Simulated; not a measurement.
A made-up structure of CH3B2Cl, singlet:

B1  (-0.140, 0.744, -0.289)
C2  (0.269, 0.104, 0.998)
B3  (0.030, -0.645, -0.080)
Cl4  (-0.002, -1.980, -0.580)
H5  (-0.342, 0.000, -1.235)
H6  (-0.382, 1.599, -0.914)
H7  (0.568, 0.178, 2.099)
(Å)

It is relaxed with PBE-D4/def2-SVP and then PBE0-D4/def2-TZVP. Atoms count as bonded within 1.22 times the sum of their covalent radii (H–H: 0.88 Å). The end point is not checked to be a true minimum.

(1) Does its bonding change? (A judgement: the text doesn't fix the answer.)

Answers

(1) Computed: No: no bond forms or breaks.

Where it ends: The first stage lowers the energy by 4.65 eV in 7 steps. It ends as CH₃B₂Cl ([Cl][B]12[H][BH]1[CH]2):
B1  (-0.139, 0.904, -0.237)
C2  (0.246, 0.166, 0.934)
B3  (0.036, -0.796, -0.102)
Cl4  (0.024, -2.455, -0.625)
H5  (-0.315, -0.048, -1.150)
H6  (-0.372, 1.930, -0.783)
H7  (0.520, 0.299, 1.963)
(Å)

Labels in which every atom is bracketed show which atoms are joined, not bond orders.

For scale, one of the runs: PBE0-D4/def2-TZVP relaxation, 148 basis functions, launched by `dft run in.yaml --threads 2 --pin off --events-out ev --progress --plain --max-ram 4352MiB`. The run took about 13 s on 2 CPU threads of an Intel Xeon Platinum 8488C (shared host).
